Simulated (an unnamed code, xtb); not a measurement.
One start relaxed at several levels (xtb for GFN2-xTB, else the unnamed code in def2-TZVP; correlated levels with the program's default frozen cores; the unnamed code runs unrestricted): PH4, start shape: square planar.

```xyz
5

P      0.0000     0.0000     0.0000
H     -0.0761     1.0611    -0.9739
H     -1.3696     0.2485     0.3778
H      0.0761    -1.0611     0.9739
H      1.3696    -0.2485    -0.3778
```
Charge 0, spin multiplicity 2.

The start has about D4h symmetry, which a relaxation tends to keep; saddle points are then followed down their imaginary modes, and whether a run stops on one can hang on numerical noise. Bonds are judged by distance (1.2 times the sum of covalent radii, 1.32 for bridging hydrogen, 1.5 where pieces are held stiffly; atoms across a flat four-ring of two O, N, S or halogen bridges, and doubly bridged s-block atoms, are not joined).

The multiplicity alone is fixed; the levels may sit in different spatial states.

```tsv
level	first stationary point	lowering from it (kcal/mol)	final structure	point group	P–H bonds (Å)	lowest mode (cm⁻¹)	rough cost (core-s, shared machine)
GFN2-xTB	first-order saddle, 2484i cm⁻¹	28.1	same bonds, four-coordinate with largest angles of 178° and 98°	C2v	1.383 to 1.493	860	-
HF	saddle of order 2, 1374i, 253i cm⁻¹	34.3	same bonds, four-coordinate with largest angles of 168° and 102°	C2v	1.396 to 1.506	896	8
CAM-B3LYP	first-order saddle, 2374i cm⁻¹	36.3	same bonds, four-coordinate with largest angles of 171° and 100°	C2v	1.404 to 1.516	826	20
MP2	first-order saddle, 1692i cm⁻¹	35.0	same bonds, four-coordinate with largest angles of 170° and 100°	C2v	1.402 to 1.506	864	20
CCSD(T)	first-order saddle, 2001i cm⁻¹	35.0	same bonds, four-coordinate with largest angles of 171° and 100°	C2v	1.407 to 1.518	840	200
```

GFN2-xTB: This xTB method has no spin polarisation; the multiplicity only sets the occupations.
HF: Another start of this set ends 1.74 kcal/mol lower at this level (H3P + H, closest contact H···H 4.67 Å; Cs).
HF: At the end point <S²> = 0.78.
CAM-B3LYP: At the end point <S²> = 0.76.
MP2, CCSD(T): At the end point <S²> of the reference = 0.78.
